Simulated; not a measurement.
Es+, 98 electrons, occupied as [Rn] 5f10.5 7s1.5 (fractional occupations, a model configuration).

Method: scalar-relativistic Kohn-Sham, BLYP, spin-unpolarised, spherical densities, finite nucleus; Fermi nuclear charge, rms radius 5.85 fm (estimated from 0.836 A^(1/3) + 0.57 fm); computed with a radial shooting solver on a logarithmic mesh with Libxc functionals.

Energy parts (eV):
part                       energy
total                  -919624.94
kinetic                1117554.61
electron-nucleus      -2360289.03
Hartree                 337831.39
exchange-correlation    -14721.92

Orbitals (lengths in bohr, moments of r in powers of bohr; <r^-3> diverges for s and p1/2):
| orbital | occ. | eigenvalue (eV) | <r^-3> | <1/r> | <r^4> |
|---|---|---|---|---|---|
| 1s | 2 | -139007.8 | - | 140.8 | 1.312e-07 |
| 2s | 2 | -26760.17 | - | 33.26 | 0.00001728 |
| 2p | 6 | -21615.35 | 65340 | 26.56 | 0.00001706 |
| 3s | 2 | -6918.664 | - | 12.16 | 0.0006077 |
| 3p | 6 | -5514.199 | 16320 | 10.31 | 0.0007701 |
| 3d | 10 | -4429.072 | 1686 | 9.474 | 0.0006013 |
| 4s | 2 | -1841.923 | - | 5.332 | 0.01183 |
| 4p | 6 | -1384.486 | 4460 | 4.593 | 0.01710 |
| 4d | 10 | -971.2486 | 426.0 | 4.144 | 0.02104 |
| 4f | 14 | -550.6219 | 98.00 | 3.806 | 0.02163 |
| 5s | 2 | -428.3680 | - | 2.463 | 0.1942 |
| 5p | 6 | -282.0125 | 1143 | 2.097 | 0.3287 |
| 5d | 10 | -141.2404 | 91.51 | 1.760 | 0.6367 |
| 6s | 2 | -67.0970 | - | 1.044 | 4.715 |
| 6p | 6 | -33.2159 | 171.5 | 0.8016 | 13.13 |
| 5f | 10.5 | -13.8382 | 10.77 | 1.191 | 5.648 |
| 7s | 1.5 | -10.1903 | - | 0.3630 | 262.8 |

The highest occupied level is 7s at -10.190 eV. The electron density at the nucleus is 1.256e+07 e/bohr^3 (large components only). The density falls to 0.001 e/bohr^3 at r = 4.57 bohr.

Run time: the run behind this needed 0.26 s on one thread (processor not recorded).
